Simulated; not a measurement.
Ionisation ladder of magnesium, from Mg I to Mg XII. Each ion is in the ground configuration listed by NIST, and IE = E(next ion) - E(this ion), with E = 0 for the bare nucleus. Method: scalar-relativistic Kohn-Sham, PBEsol, spin-polarised, spherical densities, finite nucleus; open shells are filled with parallel spins first; Fermi nuclear charge, rms radius 3.057 fm; computed with a radial shooting solver on a logarithmic mesh with Libxc functionals.

species,configuration,"IE, Delta-SCF (eV)",<r> HOMO (bohr),"IE, NIST (eV)",kind,error (eV)
Mg I,[Ne] 3s2,7.538,3.15,7.646,exp.,-0.108
Mg II,[Ne] 3s1,15.199,2.77,15.035,exp.,+0.163
Mg III,[Ne],80.333,0.684,80.144,exp.,+0.190
Mg IV,[He] 2s2 2p5,109.49,0.646,109.27,semi-emp.,+0.2
Mg V,[He] 2s2 2p4,140.54,0.613,141.33,semi-emp.,-0.8
Mg VI,[He] 2s2 2p3,187.18,0.570,186.8,semi-emp.,+0.4
Mg VII,[He] 2s2 2p2,225.70,0.544,225.0,semi-emp.,+0.7
Mg VIII,[He] 2s2 2p1,265.61,0.523,265.92,semi-emp.,-0.3
Mg IX,[He] 2s2,325.15,0.572,327.99,semi-emp.,-2.8
Mg X,[He] 2s1,367.48,0.557,367.49,theory,0.0
Mg XI,[He],1756.9,0.129,1761.8,theory,-4.9
Mg XII,1s1,1956.8,0.125,1962.7,theory,-5.9

Reference values: NIST Atomic Spectra Database (exp. = measured, semi-emp. = semi-empirical, theory = theoretical value adopted there). The ionisation energy per charge of the ion left behind rises most, in proportion, at Mg XI ([He]), from 36.748 to 159.72 eV. Against the entries that are not theoretical the mean signed error is -0.1 % and the largest -1.4 %. Open shells are spherical and high-spin; term and fine-structure splittings are not resolved.

Timing: 12 timed runs behind this needed 0.03 to 0.11 s of wall time each (median 0.08 s), on one thread (processor not recorded).
